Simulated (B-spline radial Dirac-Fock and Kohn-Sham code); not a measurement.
Calculated with a radial finite-basis atomic code, using Dirac-Fock energy differences between relaxed states, corrected for Breit and QED terms. Free neutral atoms.

Task: Order these X-ray lines by photon energy, lowest first.
A. Cf Mβ
B. Sm Lγ5
C. Lr Mα1
D. Nd Lβ3
E. Th Mβ
F. Sn Lη

Result: E (3148.2 eV), F (3269.7 eV), A (3947.9 eV), C (4220.8 eV), D (5831.9 eV), B (6955.3 eV).
